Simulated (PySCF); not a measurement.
Magnetic shielding above rings: a mixed set.

Definitions: NICS(0) = −σiso at the ring centroid; NICS(1) = −σiso and NICS(1)zz = −σzz at ±1 Å along the ring normal z. Level: GIAO PBE0/pcSseg-1 (PySCF, non-relativistic, gas phase) on the GFN2-xTB geometries, one conformer each. Atom numbers follow the mapped SMILES.

Question: Order these rings by mean NICS(1)zz, lowest (most negative) first (ppm).
A. ring C3–C4–C5–P6–C7–N8 in `[N:1]#[C:2][c:3]1[cH:4][cH:5][p:6][cH:7][n:8]1`
B. ring C2–C3–C4–C5–C6–C8 in `[F:1][c:2]1[cH:3][cH:4][cH:5][c:6]([Cl:7])[cH:8]1`
C. ring N3–N4–C5–C6–N9 in `[CH2:1]=[CH:2][n:3]1[n:4][cH:5][c:6]([C:7]#[N:8])[n:9]1`
D. ring C4–C5–C6–C7–C8–C9 in `[O:1]=[C:2]([F:3])[CH:4]1[CH2:5][CH2:6][CH2:7][CH2:8][CH2:9]1`
E. ring C2–C3–P4–C5–P7–C8 in `[CH3:1][c:2]1[cH:3][p:4][c:5]([Cl:6])[p:7][c:8]1[CH3:9]`
F. ring C2–N3–C4–C5–P6–C7 in `[SiH3:1][c:2]1[n:3][cH:4][cH:5][p:6][c:7]1[CH:8]1[CH2:9][CH2:10]1`

Answer: C (-30.9), B (-26.8), A (-25.6), F (-23.8), E (-22.6), D (2.7).

```csv
SMILES,ring,NICS(0),NICS(1),NICS(1)zz,HOMA,rms pucker (Å),ring atoms with four or more neighbours
C=Cn1ncc(C#N)n1,5-membered ring with 3 N; formal bonds all aromatic,-13.0,-12.8,-30.9,0.95,0.00,0
Fc1cccc(Cl)c1,6-membered carbocycle; formal bonds all aromatic,-10.7,-11.1,-26.8,1.00,0.00,0
N#Cc1ccpcn1,6-membered ring with N and P; formal bonds all aromatic,-6.5,-10.6,-25.6,0.87,0.00,0
[SiH3]c1nccpc1C1CC1,6-membered ring with N and P; formal bonds all aromatic,-5.4,-10.0,-23.8,0.90,0.00,0
Cc1cpc(Cl)pc1C,6-membered ring with 2 P; formal bonds all aromatic,-7.0,-9.7,-22.6,0.87,0.00,0
O=C(F)C1CCCCC1,6-membered carbocycle; formal bonds all single,-2.1,-2.2,2.7,–,0.24,6
```

NICS(0) gives another order. The isotropic NICS(1) gives the same order. Over the 5 rings with a HOMA value its correlation coefficient with NICS(1)zz is -0.63. HOMA uses Krygowski's 1993 parameters; it is left out where a ring has a four-coordinate atom, a triple bond, no multiple bond or a kind of bond without parameters. NICS(1) and NICS(1)zz are means over the two faces.

Cost: 6 timed runs behind this (PBE0/pcSseg-1 NMR shielding; inputs of 11 to 20 atoms) took 13 s to 2.4 min of wall time each (median 32 s), on one thread of Arm Neoverse V1 or Arm Neoverse V2 (where recorded). Some hosts were shared, so the times are rough.
